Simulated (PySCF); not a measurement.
# Working out the electron affinity of Ca

Ca⁻ [Ar] 3d1 4s2 (2D) → Ca [Ar] 4s2 (1S). All numbers are calculated (PySCF 2.14, the spin-free X2C one-electron Hamiltonian (Gaussian nucleus), in aug-cc-pwCVTZ-X2C (9s8p6d3f, 84 functions)). Frozen: [Ne]. Energies in hartree (1 hartree = 27.21139 eV):

```json
{"part": "UHF", "Ca⁻ (lower)": "-679.589917", "Ca (upper)": "-679.636724"}
{"part": "CCSD correlation", "Ca⁻ (lower)": "-0.280218", "Ca (upper)": "-0.273930"}
{"part": "(T)", "Ca⁻ (lower)": "-0.009932", "Ca (upper)": "-0.008162"}
```

Q: What does Hartree-Fock give?

A: (-679.636724) − (-679.589917) = -0.046807 hartree = -1.274 eV.

Q: What do CCSD and CCSD(T) give?

A: The CCSD correlation energies differ by 0.006288 hartree = 0.171 eV and the triples by 0.001770 hartree = 0.048 eV, so CCSD gives -1.103 eV and CCSD(T) -1.055 eV.

The coupled-cluster amplitudes are large, so a single reference is strained.

The configuration of this anion was assumed by filling the next shell in order. It is not the known or likely ground configuration (Ca⁻, Sr⁻ and Ba⁻, for instance, bind a p electron), so these values are not the electron affinity of the element.
